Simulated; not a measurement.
Frontier orbitals of `CC[NH][GeH3]`.

Total charge 0; spin multiplicity 1. Correlated methods include outer-core shells of Ge, which these sets cover unevenly. Scalar relativity is left out up to krypton. All single points use the PBE0-D4/def2-TZVP geometry. It is one conformer, not always the lowest. Basis def2-TZVPP, the Gaussian-basis code of the program.

Question: Compute the vertical ionisation energy as the energy of the cation minus that of the neutral molecule, at each level. (Estimate.)

Answer: Computed: 
```json
{"level": "PBE-D4/def2-TZVPP", "IE (eV)": "8.59", "difference from CCSD(T)/def2-TZVPP": "-0.27"}
{"level": "r2SCAN-D4/def2-TZVPP", "IE (eV)": "8.57", "difference from CCSD(T)/def2-TZVPP": "-0.29"}
{"level": "PBE0-D4/def2-TZVPP", "IE (eV)": "8.69", "difference from CCSD(T)/def2-TZVPP": "-0.16"}
{"level": "B3LYP-D4/def2-TZVPP", "IE (eV)": "8.78", "difference from CCSD(T)/def2-TZVPP": "-0.07"}
{"level": "ωB97X-V/def2-TZVPP", "IE (eV)": "8.82", "difference from CCSD(T)/def2-TZVPP": "-0.03"}
{"level": "ωB97M-V/def2-TZVPP", "IE (eV)": "8.83", "difference from CCSD(T)/def2-TZVPP": "-0.02"}
{"level": "B2PLYP/def2-TZVPP", "IE (eV)": "8.79", "difference from CCSD(T)/def2-TZVPP": "-0.07"}
{"level": "HF/def2-TZVPP", "IE (eV)": "7.58", "difference from CCSD(T)/def2-TZVPP": "-1.28"}
{"level": "MP2/def2-TZVPP", "IE (eV)": "9.10", "difference from CCSD(T)/def2-TZVPP": "0.25"}
{"level": "CCSD/def2-TZVPP", "IE (eV)": "8.78", "difference from CCSD(T)/def2-TZVPP": "-0.07"}
{"level": "CCSD(T)/def2-TZVPP", "IE (eV)": "8.85", "difference from CCSD(T)/def2-TZVPP": "0.00"}
{"level": "HF/def2-QZVPP", "IE (eV)": "7.57", "difference from CCSD(T)/def2-TZVPP": "-1.28"}
{"level": "MP2/def2-QZVPP", "IE (eV)": "9.17", "difference from CCSD(T)/def2-TZVPP": "0.32"}
```

B3LYP here is the variant with VWN-RPA as its local correlation; programs differ in this.

Wall times of runs on this molecule (13 atoms): PBE0-D4/def2-QZVPP single point, 2.9 s on one NVIDIA H100 GPU, with 2 threads; PBE-D4/def2-TZVPP single point, 5.5 s on 2 threads; MP2/def2-QZVPP single point, 6.5 s on one NVIDIA H100 GPU, with 2 threads; r2SCAN-D4/def2-TZVPP single point, 9.5 s on 2 threads; wB97M-V/def2-TZVPP single point, 16 s on 2 threads; PBE0-D4/def2-TZVP vibrational analysis, 75 s on one NVIDIA H100 GPU, with 2 threads. The processor was AMD EPYC 7R13. The hosts and some GPUs were shared, and the program was a development build.
